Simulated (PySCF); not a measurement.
**The 37-electron isoelectronic series, non-relativistic**

All values are computed (PySCF 2.14, energy differences of UHF-based or UKS calculations, no spin-orbit coupling). Each ion has its own even-tempered basis scaled to its charge (18s12p9d4f3g for the first); frozen: [Ar] 3d10. Ionisation energies in eV.

```
  ion  configuration     UHF     LDA     PBE    PBE0  r2SCAN  MP2 (outer shells)  NIST (with spin-orbit, Breit and QED)
Sm²⁵⁺  [Kr] 4d1 (2D)  820.04  822.22  822.29  822.13  821.86              820.31                            822 ± 4 (t)
Dy²⁹⁺  [Kr] 4d1 (2D)  1054.3  1056.7  1056.8  1056.6  1056.3              1054.4                           1059 ± 4 (t)
Yb³³⁺  [Kr] 4d1 (2D)  1316.4  1319.0  1319.1  1318.8  1318.4              1316.4                           1324 ± 5 (t)
 W³⁷⁺  [Kr] 4d1 (2D)  1606.3  1609.0  1609.1  1608.8  1608.4              1606.1                       1621.7 ± 1.5 (s)
Pt⁴¹⁺  [Kr] 4d1 (2D)  1923.6  1926.5  1926.6  1926.3  1925.7              1923.3                           1941 ± 4 (t)
Pb⁴⁵⁺  [Kr] 4d1 (2D)  2268.4  2271.5  2271.6  2271.2  2270.6              2268.0                           2292 ± 4 (t)
At⁴⁸⁺  [Kr] 4d1 (2D)  2544.9     n/a     n/a     n/a     n/a              2544.4                           2576 ± 4 (t)
Ra⁵¹⁺  [Kr] 4d1 (2D)  2836.7  2840.2  2840.3  2839.8  2839.1              2836.2                           2876 ± 4 (t)
 U⁵⁵⁺  [Kr] 4d1 (2D)  3249.8  3253.4  3253.5  3253.0  3252.2              3249.1                           3301 ± 5 (t)
Cm⁵⁹⁺  [Kr] 4d1 (2D)  3690.0  3693.7  3693.8  3693.3  3692.5              3689.2                           3758 ± 7 (t)
Fm⁶³⁺  [Kr] 4d1 (2D)  4157.3  4161.2  4161.3  4160.8  4159.9              4156.5                          4245 ± 19 (t)
Rf⁶⁷⁺  [Kr] 4d1 (2D)  4651.5  4655.6  4655.7  4655.1  4654.1              4650.5                          4760 ± 40 (t)
Hs⁷¹⁺  [Kr] 4d1 (2D)  5173.3  5177.5  5177.6  5177.0  5176.0              5172.2                          5310 ± 60 (t)
```

Each ion has its own basis, so a series isn't perfectly smooth.

NIST values marked (s) are semi-empirical, (t) theoretical. Open shells are high-spin determinants of the terms that Hund's rules give.

All relativistic terms are absent from the calculated values; where these lie close to NIST, scalar and spin-orbit shifts of opposite sign can cancel.
